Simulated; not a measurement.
Start from `O[SiH2][SiH2]O[SiH3]` and change one atom or group to get `O[SiH2][SiH2]CCl`.

PBE0-D4/def2-TZVP geometries, multiplicity 1. Each molecule was computed in one conformer, which needn't be the lowest.

```
                             property  `O[SiH2][SiH2]O[SiH3]`
 HOMO–LUMO gap (PBE0/def2-TZVPP) / eV                    6.63
    LUMO energy (PBE/def2-TZVPP) / eV                   -1.79
HOMO–LUMO gap (B3LYP/def2-TZVPP) / eV                    6.28
   HOMO energy (PBE0/def2-TZVPP) / eV                   -7.57
  LUMO energy (B3LYP/def2-TZVPP) / eV                   -1.11
LUMO energy (ωB97M-V/def2-TZVPP) / eV                    0.80
```

Give the same properties after the change, and the shifts. (An estimate is asked.)

The program gave:
| property | `O[SiH2][SiH2]CCl` | shift |
| --- | --- | --- |
| HOMO–LUMO gap (PBE0/def2-TZVPP) / eV | 7.09 | 0.46 |
| LUMO energy (PBE/def2-TZVPP) / eV | -1.51 | 0.28 |
| HOMO–LUMO gap (B3LYP/def2-TZVPP) / eV | 6.70 | 0.42 |
| HOMO energy (PBE0/def2-TZVPP) / eV | -7.77 | -0.20 |
| LUMO energy (B3LYP/def2-TZVPP) / eV | -0.88 | 0.23 |
| LUMO energy (ωB97M-V/def2-TZVPP) / eV | 0.98 | 0.18 |

With PBE0 the HOMO falls by 0.20 eV and the LUMO rises by 0.26 eV, so the gap widens by about 0.46 eV. PBE moves the HOMO by -0.17 eV and ωB97M-V by -0.20 eV. The zero-point energy changes by -5.0 kJ/mol with -3 modes.

B3LYP here is the variant with VWN-RPA as its local correlation; programs differ in this.

Wall-clock times of runs on species here (12 to 13 atoms): PBE0-D4/def2-TZVPP single point (2 runs), 4.6 to 4.9 s each; B97M-V/def2-TZVPP single point (2 runs), 7 to 14 s each; PBE0-D4/def2-TZVP relaxation (2 runs), 46 s to 3.7 min each; PBE0-D4/def2-TZVP vibrational analysis (2 runs), 2.4 to 4 min each. They ran on 4 threads of Arm Neoverse V1 (where recorded). Some hosts were shared with other jobs. The program was a development build.
